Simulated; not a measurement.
Mean bond length (Å) of eight boron compounds: PBE-D3(BJ) beside PBE0-D3(BJ), computed with an electronic-structure code for isolated molecules in the bases named; differences from unrounded values. The eight are the first of their class met in an unordered collection, after screening for sound electronic states; none was chosen by its value. Each level has its own optimised geometry.

| molecule | basis | PBE0-D3(BJ) |
|---|---|---|
| B(H)(Cl)2(HNMe2) (C₂H₈BCl₂N), SMILES N(C)C.ClBCl (of its parts, which are bonded in the computed structure), neutral, multiplicity 1 | def2-SVP | 1.314 |
| C4H6BNO, SMILES B1(O)C=C(C)N=C1 | def2-SVP | 1.272 |
| B(F)(Br)(vinyl) (C2H3BBrF), SMILES C=CB(F)Br | def2-SVP | 1.345 |
| B(F)2(OH)(HOMe) (CH5BF2O2), SMILES OC.OB(F)F (of its parts, which are bonded in the computed structure), neutral, multiplicity 1 | def2-SVP | 1.192 |
| B(CF3)(H)(OH) (CH2BF3O), SMILES FC(BO)(F)F | def2-SVP | 1.306 |
| B(H)(NHMe)2 (C2H9BN2), SMILES N(BNC)C | def2-SVP | 1.197 |
| B(Me)(OH)(SMe) (C₂H₇BOS), SMILES CSB(C)O | def2-SVP | 1.284 |
| B(CCH)2(OH) (C₄H₃BO), SMILES C#CB(O)C#C | def2-SVP | 1.247 |

### Question
Estimate the PBE-D3(BJ) values and say how PBE-D3(BJ) differs from PBE0-D3(BJ) over the set. (Estimate from the structure and the level; the computed values follow.)

### Answer

```csv
molecule,PBE-D3(BJ),difference
"B(H)(Cl)2(HNMe2) (C₂H₈BCl₂N), SMILES N(C)C.ClBCl (of its parts, which are bonded in the computed structure), neutral, multiplicity 1",1.324,0.010
"C4H6BNO, SMILES B1(O)C=C(C)N=C1",1.282,0.010
"B(F)(Br)(vinyl) (C2H3BBrF), SMILES C=CB(F)Br",1.355,0.009
"B(F)2(OH)(HOMe) (CH5BF2O2), SMILES OC.OB(F)F (of its parts, which are bonded in the computed structure), neutral, multiplicity 1",1.202,0.010
"B(CF3)(H)(OH) (CH2BF3O), SMILES FC(BO)(F)F",1.320,0.013
"B(H)(NHMe)2 (C2H9BN2), SMILES N(BNC)C",1.206,0.009
"B(Me)(OH)(SMe) (C₂H₇BOS), SMILES CSB(C)O",1.293,0.010
"B(CCH)2(OH) (C₄H₃BO), SMILES C#CB(O)C#C",1.255,0.008
```
PBE-D3(BJ) lies below PBE0-D3(BJ) in 0 and above it in 8 of the eight; the mean signed difference is 0.010 and the largest 0.013 Å.
